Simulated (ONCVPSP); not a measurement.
bismuth: ONCV pseudisation with PBE, fully relativistic reference atom.

ONCVPSP 4.0.1 input, shortened (lines: element, Z, core and valence counts, functional; n l f; lmax; l rc ep ncon nbas qcut; lloc lpopt rc5 dvloc0; l nproj debl; icmod fcfact rcfact), PBE, fully relativistic:

```
  Bi 83.00   10    5        4      upf
    1    0    2.00
    2    0    2.00
    2    1    6.00
    3    0    2.00
    3    1    6.00
    3    2   10.00
    4    0    2.00
    4    1    6.00
    4    2   10.00
    4    3   14.00
    5    0    2.00
    5    1    6.00
    5    2   10.00
    6    0    2.00
    6    1    2.00
    3
    0    1.60    0.00    3    6    7.00
    1    1.25    0.00    3    7   11.10
    2    1.40    0.00    4    8    9.90
    3    1.20    0.23    5    8    9.30
    4    5    1.10    2.00
    0    2    3.70
    1    2    2.90
    2    3    3.90
    3    2    2.90
    0    0.00    0.00
```

Open shells are filled in proportion to 2j + 1.

All-electron outer shells of the reference configuration (PBE, scalar-relativistic, ld1.x):

```json
{"shell": "4d", "level (eV)": "-438.22", "outermost node (bohr)": "0.19", "outermost maximum (bohr)": "0.38"}
{"shell": "5s", "level (eV)": "-165.93", "outermost node (bohr)": "0.44", "outermost maximum (bohr)": "0.77"}
{"shell": "4f", "level (eV)": "-160.75", "outermost node (bohr)": "–", "outermost maximum (bohr)": "0.34"}
{"shell": "5p", "level (eV)": "-104.00", "outermost node (bohr)": "0.48", "outermost maximum (bohr)": "0.86"}
{"shell": "5d", "level (eV)": "-35.19", "outermost node (bohr)": "0.51", "outermost maximum (bohr)": "1.03"}
{"shell": "6s", "level (eV)": "-22.11", "outermost node (bohr)": "0.98", "outermost maximum (bohr)": "1.86"}
{"shell": "6p", "level (eV)": "-11.44", "outermost node (bohr)": "1.14", "outermost maximum (bohr)": "2.35"}
```

Estimate the cutoffs (Ha) at which the residual kinetic energy of the hardest occupied pseudo-wave falls to 1 and 0.1 mHa per electron.

44 Ha and 51 Ha. The cutoffs count occupied waves only; projector 2 of the f channel, the hardest unoccupied one, needs 225 Ha at the loose tolerance.

What does a ghost test show?

Ghosts flagged at negative energy: f7/2 at -29.2 eV, f5/2 at -377.1 eV; GHOST(+) flagged for s at 135.6 eV. A true bound ghost makes a file unfit for plane-wave use.

Tests: 5s2 5p6 5d10 6s2 6p3; 5s2 5p6 5d10 6s2 6p1; 5s2 5p6 5d10 6s2 6p0; 5s2 5p6 5d10 6s1 6p4. Which has the largest error in its energy relative to the reference configuration, and how large is it?

5s2 5p6 5d10 6s1 6p4, with -2.7 meV (all-electron minus pseudo) on +1.80 eV.

Timing: the ONCVPSP run behind this needed 12 s on one thread (processor not recorded).
